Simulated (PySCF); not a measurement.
# Shifts of the heteroatoms

Cartesian coordinates in Å; atom numbers follow the order of the lines, from 1:
```xyz
22

C     3.616    0.596    0.563
N     2.906    0.183   -0.611
C     1.669   -0.023   -0.627
C     0.667    0.102    0.499
C    -0.652   -0.511    0.126
C    -0.687   -2.014    0.123
C    -1.695    0.226   -0.205
C    -3.115    0.005   -0.659
Si   -2.588    1.822   -0.482
H     4.293    1.397    0.266
H     2.988    0.940    1.391
H     4.226   -0.244    0.901
H     1.257   -0.321   -1.587
H     1.069   -0.384    1.393
H     0.531    1.166    0.718
H    -0.533   -2.396    1.133
H     0.109   -2.410   -0.507
H    -1.645   -2.373   -0.243
H    -3.784   -0.452    0.061
H    -3.234   -0.445   -1.638
H    -3.078    2.560    0.671
H    -2.334    2.594   -1.686
```

PySCF calculation with σ from GIAO-PBE0/pcSseg-1 and coordinates at the GFN2-xTB level; fast rotation and ring inversion assumed for equivalent nuclei, relativity neglected, in vacuum, single conformer.

**Question.** What are the ²⁹Si shifts?

**Answer.** 
| atoms | environment | σ (ppm) | δ (ppm) |
| --- | --- | --- | --- |
| Si9 | silicon bonded to 2 C, 2 H, in a 3-membered ring | 493.8 | -125.9 |

Shieldings were converted by a linear fit to measured shifts: ²⁹Si: δ = 279.94 − 0.822σ (rms 8.9 ppm, 72 shifts, 25.8 ppm with the 6 outliers that the fit left out vs TMS, solution or neat liquid). A few per cent of atoms miss by over 2 rms, more outside the fitted compound classes.

On a 300 MHz spectrometer ²⁹Si resonates near 59.6 MHz, so 1 ppm is 59.6 Hz.

**Question.** Predict the ¹⁵N NMR data.

**Answer.** 
| atoms | environment | σ (ppm) | δ (ppm) |
| --- | --- | --- | --- |
| N2 | imine nitrogen | -113.7 | -43.3 |

Shieldings were converted by a linear fit to measured shifts: ¹⁵N (scatter 6.3 ppm rms vs CH3NO2, solution or neat liquid). A few per cent of atoms miss by over 2 rms, more outside the fitted compound classes.

On a 300 MHz spectrometer ¹⁵N resonates near 30.4 MHz, so 1 ppm is 30.4 Hz.

Time and hardware: the PBE0/pcSseg-1 NMR shielding run behind this (22 atoms in its input) took 1.7 min of wall time on one thread of Arm Neoverse N1, with a peak memory of 1.1 GiB. The host was shared, so the time is rough.
